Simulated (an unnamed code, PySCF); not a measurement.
H$_{8}$Si$_{3}$, charge +1, doublet, at a GFN2-xTB geometry (a state made from the parent by changing its charge; the spin is typed, not shown lowest). Base run: CASSCF(7,5)/6-31G (PySCF).

PySCF was given this input:
```python
from pyscf import gto, scf, mcscf
import numpy

mol = gto.M(
    atom='''
Si    1.72970700    0.88632690   -0.02570099
Si    0.21379199   -1.03907901   -0.12106423
Si   -1.93525910    0.11270432    0.14209921
H     3.05477237    0.29246878   -0.14008456
H     1.35648416    1.72359881   -1.16140085
H     1.47238649    1.51610692    1.26561358
H     0.47009202   -2.03242159    0.92458347
H     0.31768446   -1.79635619   -1.37067855
H    -2.00263957    1.06104696   -0.96534658
H    -1.86669223    0.75613159    1.45031695
H    -2.91744618   -0.95990614    0.06232071
''',
    basis='6-31g',
    charge=1,
    spin=1,
    verbose=4,
)

mf = scf.ROHF(mol)
mf.kernel()
mc = mcscf.CASSCF(mf, 5, 7)
mc.fix_spin_(ss=0.75)
mc.kernel()
occ = numpy.linalg.eigvalsh(mc.fcisolver.make_rdm1(mc.ci, mc.ncas, mc.nelecas))[::-1]
ss = mc.fcisolver.spin_square(mc.ci, mc.ncas, mc.nelecas)[0]
print('natural occupations', occ.round(4), ' <S^2>', round(ss, 4))
```

Programs used: unnamed code, PySCF; a row that names a program was run with it.

Variants of this job, named by their change:

| change | ΔE vs base (mEh) | natural occupations | <S^2> of the state |
|---|---|---|---|
| base | 0.000 | 2.00 2.00 1.98 1.00 0.02 | 0.75 |
| orbitals = fixed (CASCI) | 8.457 | 2.00 2.00 2.00 1.00 0.00 | 0.75 |
| fix_spin_ = off | 0.000 | 2.00 2.00 1.98 1.00 0.02 | 0.75 |
| code = unnamed | -5.927 | - | - |
| active space = 5 electrons, 4 orbitals | 0.647 | 2.00 1.98 1.00 0.02 | 0.75 |
| correction = SC-NEVPT2 | -159.9 | 2.00 2.00 1.98 1.00 0.02 | 0.75 |
| active space = 3 electrons, 4 orbitals | [?] | [?] | 0.75 |
| conv_tol = 1e-5 | 0.003 | 2.00 2.00 1.98 1.00 0.02 | 0.75 |
| orbitals = fixed (CASCI); correction = SC-NEVPT2 | -159.2 | 2.00 2.00 2.00 1.00 0.00 | 0.75 |
| active space = 5 electrons, 7 orbitals | [?] | [?] | 0.75 |
| active space = 7 electrons, 9 orbitals | [?] | [?] | 0.75 |

Question: Complete the blanks.

Answer: 
- active space = 3 electrons, 4 orbitals, ΔE vs base (mEh): -2.154
- active space = 3 electrons, 4 orbitals, natural occupations: 1.98 1.00 0.02 0.01
- active space = 5 electrons, 7 orbitals, ΔE vs base (mEh): -26.359
- active space = 5 electrons, 7 orbitals, natural occupations: 1.98 1.97 1.00 0.03 0.02 0.00 0.00
- active space = 7 electrons, 9 orbitals, ΔE vs base (mEh): -45.443
- active space = 7 electrons, 9 orbitals, natural occupations: 1.98 1.97 1.97 1.00 0.03 0.03 0.02 0.01 0.00

Active orbitals are taken around the Fermi level unless the row says otherwise; CASSCF can end in different local minima, and two programs can end on different orbitals. State-averaged rows give the lowest state.

Open shells are given as the SCF converged; they aren't shown to be the lowest states, and a large step between rows can be another state.
